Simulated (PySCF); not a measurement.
Ranking problems on computed properties.

Each SMILES stands for a single optimised conformer of the isolated species (atoms past krypton carry core potentials, spin–orbit coupling is left out); the electronic structure was computed with PySCF and density fitting.

The conformers computed, where there is a choice (atom-mapped SMILES and torsion angles):
- `[CH3:1][CH2:2][B:3]([F:4])[F:5]`: C1–C2–B3–F4 -10°
- `[CH3:1][O:2][B:3]([O:4][CH3:5])[SiH2:6][Se:7][SiH3:8]`: C1–O2–B3–O4 -177°, O2–B3–O4–C5 1°, O2–B3–Si6–Se7 58°, B3–Si6–Se7–Si8 173°
- `[F:1][C:2]([F:3])([F:4])[O:5][BH:6][CH2:7][SiH3:8]`: F1–C2–O5–B6 -63°, C2–O5–B6–C7 -4°, O5–B6–C7–Si8 -100°
- `[F:1][CH2:2][CH2:3][CH2:4][SH:5]`: F1–C2–C3–C4 -60°, C2–C3–C4–S5 -179°, H–S5–C4–C3 -66°
- `[OH:1][SiH2:2][O:3][SiH3:4]`: O1–Si2–O3–Si4 -179°, H–O1–Si2–O3 64°
- `[CH3:1][CH2:2][CH2:3][SeH:4]`: C1–C2–C3–Se4 -178°, H–Se4–C3–C2 -63°
- `[O:1]=[C:2]([OH:3])[C@@H:4]1[CH2:5][O:6]1`: O1–C2–C4–C5 -136°, H–O3–C2–O1 0°
- `[CH3:1][C:2](=[O:3])[O:4][CH:5]=[O:6]`: C1–C2–O4–C5 155°, C2–O4–C5–O6 -21°

The conformers of `COCCOC(=O)OCF` aren't listed.

Question: Rank by vertical ionisation energy, highest first (ΔSCF CAM-B3LYP/def2-SVPD at PBE0-D3(BJ)/def2-SVP geometries).
A. `FC(F)(F)OBC[SiH3]`
B. `CCB(F)F`
C. `C(CCF)S`
D. `O[SiH2]O[SiH3]`
E. `CC1=C[C@@H]2C=C[C@H]1C=C2C`
F. `COB([SiH2][Se][SiH3])OC`

Answer: B (12.07 eV), A (11.44 eV), D (10.90 eV), C (9.37 eV), F (8.74 eV), E (7.69 eV).

Question: Rank by HOMO–LUMO gap, lowest first (PBE0/def2-SVPD at PBE0-D3(BJ)/def2-SVP geometries).
A. `COCCOC(=O)OCF`
B. `ClC1=NSC=N1`
C. `[H][Ga]([H])([H])<-[Sb]([CH3])([CH3])[CH3]`
D. `CCC[SeH]`
E. `n1cc(ns1)Cl`
F. `O=C(O)[C@@H]1CO1`

Answer: E (5.90 eV), B (6.23 eV), D (6.38 eV), C (7.29 eV), F (7.71 eV), A (8.20 eV).

Q: Give the two extremes of that set in kcal/mol.

A: `Clc1cnsn1`: 136 kcal/mol; `COCCOC(=O)OCF`: 189 kcal/mol.

Question: Rank by static isotropic polarisability, lowest first (PBE0/def2-SVPD at PBE0-D3(BJ)/def2-SVP geometries).
A. `[H][Ga]([H])([H])<-[Sb]([CH3])([CH3])[CH3]`
B. `CCC[SeH]`
C. `CC(=O)OC=O`
D. `Clc1cnsn1`
E. `COCCOC(=O)OCF`

Answer: C (46.7 au), D (66.5 au), B (68.6 au), E (79.1 au), A (120.9 au).

Question: Rank by dipole moment, lowest first (CAM-B3LYP/def2-SVPD at PBE0-D3(BJ)/def2-SVP geometries).
A. `COB(OC)[SiH2][Se][SiH3]`
B. `[SiH3]O[SiH2]O`
C. `C1[C@@H]2C(=C[C@@H](C(C)=C2)C=1)C`
D. `FCCCS`

Answer: C (0.21 D), B (1.31 D), D (1.57 D), A (1.84 D).

Question: Rank by lowest singlet excitation, highest first (TDDFT PBE0/def2-SVPD at PBE0-D3(BJ)/def2-SVP geometries).
A. `[H][Ga]([H])([H])<-[Sb]([CH3])([CH3])[CH3]`
B. `C1O[C@@H]1C(O)=O`
C. `CC(=O)OC=O`
D. `Clc1cnsn1`
E. `CCC[SeH]`
F. `COCCOC(=O)OCF`

Answer: F (7.05 eV), A (6.24 eV), B (5.61 eV), D (5.19 eV), C (5.06 eV), E (4.84 eV).

Q: By how much do the two ends of that ranking differ?

A: By 2.21 eV, between `COCCOC(=O)OCF` and `CCC[SeH]`.

Question: Rank by smallest rotational constant, highest first (PBE0-D3(BJ)/def2-SVP).
A. `Clc1cnsn1`
B. `FCCCS`
C. `FC(F)(F)OBC[SiH3]`
D. `CC(=O)OC=O`

Answer: D (2.197 GHz), B (1.427 GHz), A (1.338 GHz), C (0.876 GHz).

Wall-clock times: PBE0-D3(BJ)/def2-SVP geometry optimisation (4 runs, 7 to 14 atoms), 18 to 73 s each; TDDFT PBE0/def2-SVPD (7 runs, 7 to 19 atoms), 26 s to 7.5 min each; TDDFT CAM-B3LYP/def2-SVPD (6 runs, 10 to 22 atoms), 43 s to 5.7 min each. They ran on one thread of various Arm Neoverse processors (where recorded). This isn't a like-for-like benchmark. Some hosts were shared with other jobs.
